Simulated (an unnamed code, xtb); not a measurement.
One molecule relaxed at several levels (xtb for GFN2-xTB, else the unnamed code in def2-TZVP; correlated levels with the program's default frozen cores; the unnamed code runs restricted): GaH3 (intended: SMILES [GaH3]), every atom displaced at random, sigma 0.20 A. The geometry below is the GFN2-xTB start; the four unnamed-code levels shared another start, drawn in the same way.

```xyz
4

Ga     0.3480     0.2152    -0.0502
H      0.8235     1.2280     0.7403
H     -1.7236    -0.1336     0.2463
H      0.5521    -1.3096    -0.9365
```
Charge 0, spin multiplicity 1.

Bonds are judged by distance (1.2 times the sum of covalent radii, 1.32 for bridging hydrogen, 1.5 where pieces are held stiffly; atoms across a flat four-ring of two O, N, S or halogen bridges, and doubly bridged s-block atoms, are not joined).

```tsv
level	first stationary point	lowering from it (kcal/mol)	final structure	point group	Ga–H bonds (Å)	lowest mode (cm⁻¹)	rough cost (core-s, shared machine)
GFN2-xTB	minimum	0.0	same bonds	D3h	1.566 to 1.567	490	-
HF	minimum	0.0	same bonds	D3h	1.576	754	10
r2SCAN	minimum	0.0	same bonds	D3h	1.561	730	20
MP2	minimum	0.0	same bonds	D3h	1.556	746	20
CCSD(T)	minimum	0.0	same bonds	D3h	[?]	[?]	80
```

Q: Estimate the withheld CCSD(T) entries.

A: 
- CCSD(T), Ga–H bonds (Å): 1.566
- CCSD(T), lowest mode (cm⁻¹): 725
